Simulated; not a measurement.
`CB(O)Br` + `B/C(C)=C/Cl` → `BB(O)Br` + `CC(C)=CCl`  (formal exchange of groups at a B–C bond)

Gas-phase electronic energies from the program, PBE0-D4/def2-TZVP geometries. CCSD(T)/CBS adds triple-zeta CCSD(T) − MP2 to the extrapolated MP2 energy (def2 sets, frozen cores). Functionals use def2-TZVPP. B3LYP here is the variant with VWN-RPA as its local correlation; programs differ in this. For Br outer-core shells are correlated without core-valence functions, which leaves a few kJ/mol of doubt a bond. Scalar relativity is left out up to krypton. Each species was taken in one conformer, which may not be the lowest.

```
             level  ΔE (kcal/mol)  difference from CCSD(T)/CBS
            PBE-D4           20.7                         -0.1
           PBE0-D4           20.7                         -0.1
           ωB97X-V           20.3                         -0.5
            B2PLYP           21.6                          0.8
            r2SCAN           21.9                          1.1
              PBE0           20.7                         -0.1
             B3LYP           20.9                          0.1
    MP2/def2-TZVPP           22.7                          1.9
SCS-MP2/def2-TZVPP           21.7                          0.9
   CCSD/def2-TZVPP           20.5                         -0.3
CCSD(T)/def2-TZVPP           21.0                          0.2
    MP2/def2-QZVPP           22.6                          1.8
SCS-MP2/def2-QZVPP           21.6                          0.8
      HF/CBS(def2)           20.0                         -0.8
     MP2/CBS(def2)           22.6                          1.8
    CCSD/CBS(def2)           20.4                         -0.4
       CCSD(T)/CBS           20.8                            0
```

Largest T1 diagnostic among the species: 0.011.

In def2-TZVPP, CCSD(T) changes the Hartree–Fock value by +0.9 kcal/mol (the triples alone add +0.5 kcal/mol) and MP2 changes it by +2.6 kcal/mol.

CCSD(T)/CBS has its own doubt, a few kJ/mol and more with outer-core shells, so smaller differences from it don't rank the levels.

Wall-clock times of runs on species here (7 to 12 atoms): PBE-D4/def2-TZVPP single point (4 runs), 1.6 to 3 s each on 2 to 4 threads; PBE0-D4/def2-TZVPP single point (4 runs), 1.9 to 3.7 s each on 2 to 4 threads; wB97X-V/def2-TZVPP single point (4 runs), 3.9 to 10 s each on 2 to 4 threads; PBE0-D4/def2-TZVP relaxation (4 runs), 17 to 36 s each on 2 to 4 threads; CCSD(T)/def2-TZVPP single point (4 runs), 43 s to 2.8 min each on 2 to 4 threads; PBE0-D4/def2-TZVP vibrational analysis (2 runs), 96 s to 2 min each on 2 threads. They ran on various Arm Neoverse and Intel Xeon processors (where recorded). Some hosts were shared, and the program was a development build.
